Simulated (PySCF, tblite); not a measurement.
Isomers of C4H11NO3Si. Computed values, GFN2-xTB/tblite, gas phase, harmonic and unscaled. Errors from tens to a few hundred cm⁻¹ against measured bands are possible. Modes of hydrogen on silicon can be 10 to 20 % off. One conformer each.

Electronic energies: PBE0/pcSseg-1 single points on the GFN2-xTB geometries (PySCF, gas phase).

```csv
SMILES,"electronic energy, lowest = 0 (kcal/mol)"
CO[C@@H]1CO[Si@](C)(N)O1,0.0
C[C@@H](CC(=O)O)O[SiH2]N,18.9
CC(C)N[Si](O)(O)C=O,5.9
CO[Si@@H](N)O[C@@H](C)C=O,20.0
CN[Si@@H](O)O[C@@H](C)C=O,11.3
CN(C)[Si@H](O)OCC=O,23.3
C[C@@H](OC=O)O[Si@@H](C)N,17.5
CN(C)[SiH2]OCC(=O)O,38.9
```

**Question.** How do GFN2-xTB zero-point energies change the relative energies?

**Answer.** 
```json
{"SMILES": "CO[C@@H]1CO[Si@](C)(N)O1", "ZPE (kcal/mol)": "98.9", "of it from modes above 1550 cm⁻¹": "48.4", "electronic (kcal/mol)": "0.0", "with ZPE, lowest = 0 (kcal/mol)": "0.0", "lowest mode (cm⁻¹)": "43", "rings": "1"}
{"SMILES": "CC(C)N[Si](O)(O)C=O", "ZPE (kcal/mol)": "97.2", "of it from modes above 1550 cm⁻¹": "52.0", "electronic (kcal/mol)": "5.9", "with ZPE, lowest = 0 (kcal/mol)": "4.1", "lowest mode (cm⁻¹)": "33", "rings": "0"}
{"SMILES": "CN[Si@@H](O)O[C@@H](C)C=O", "ZPE (kcal/mol)": "96.4", "of it from modes above 1550 cm⁻¹": "49.7", "electronic (kcal/mol)": "11.3", "with ZPE, lowest = 0 (kcal/mol)": "8.7", "lowest mode (cm⁻¹)": "22", "rings": "0"}
{"SMILES": "C[C@@H](OC=O)O[Si@@H](C)N", "ZPE (kcal/mol)": "95.9", "of it from modes above 1550 cm⁻¹": "50.1", "electronic (kcal/mol)": "17.5", "with ZPE, lowest = 0 (kcal/mol)": "14.5", "lowest mode (cm⁻¹)": "22", "rings": "0"}
{"SMILES": "C[C@@H](CC(=O)O)O[SiH2]N", "ZPE (kcal/mol)": "95.8", "of it from modes above 1550 cm⁻¹": "49.6", "electronic (kcal/mol)": "18.9", "with ZPE, lowest = 0 (kcal/mol)": "15.7", "lowest mode (cm⁻¹)": "20", "rings": "0"}
{"SMILES": "CO[Si@@H](N)O[C@@H](C)C=O", "ZPE (kcal/mol)": "95.8", "of it from modes above 1550 cm⁻¹": "49.6", "electronic (kcal/mol)": "20.0", "with ZPE, lowest = 0 (kcal/mol)": "16.9", "lowest mode (cm⁻¹)": "18i", "rings": "0"}
{"SMILES": "CN(C)[Si@H](O)OCC=O", "ZPE (kcal/mol)": "95.8", "of it from modes above 1550 cm⁻¹": "48.8", "electronic (kcal/mol)": "23.3", "with ZPE, lowest = 0 (kcal/mol)": "20.2", "lowest mode (cm⁻¹)": "20", "rings": "0"}
{"SMILES": "CN(C)[SiH2]OCC(=O)O", "ZPE (kcal/mol)": "95.6", "of it from modes above 1550 cm⁻¹": "47.5", "electronic (kcal/mol)": "38.9", "with ZPE, lowest = 0 (kcal/mol)": "35.6", "lowest mode (cm⁻¹)": "8", "rings": "0"}
```

The zero-point energies span 3.3 kcal/mol, from `CN(C)[SiH2]OCC(=O)O` to `CO[C@@H]1CO[Si@](C)(N)O1`. Slightly imaginary modes are left out of the zero-point energy: `CO[Si@@H](N)O[C@@H](C)C=O` 18.0i cm⁻¹. The order is unchanged.

**Question.** And how do the electronic energies of GFN2-xTB itself compare?

**Answer.** `CO[C@@H]1CO[Si@](C)(N)O1` 0.0; `CC(C)N[Si](O)(O)C=O` 16.7; `CN[Si@@H](O)O[C@@H](C)C=O` 7.0; `C[C@@H](OC=O)O[Si@@H](C)N` 22.1; `C[C@@H](CC(=O)O)O[SiH2]N` 11.0; `CO[Si@@H](N)O[C@@H](C)C=O` 12.2; `CN(C)[Si@H](O)OCC=O` 9.1; `CN(C)[SiH2]OCC(=O)O` 16.6 kcal/mol, lowest = 0. Against the energies above, taken from the same isomer `CO[C@@H]1CO[Si@](C)(N)O1`, the largest difference is 22.3 kcal/mol.

Wall-clock times with 20 atoms in the input: PBE0/pcSseg-1 NMR shielding in PySCF (8 runs), 47 s to 1.7 min each. They ran on one thread of Arm Neoverse N1 or Arm Neoverse V1. The hosts were shared, so the times are rough.
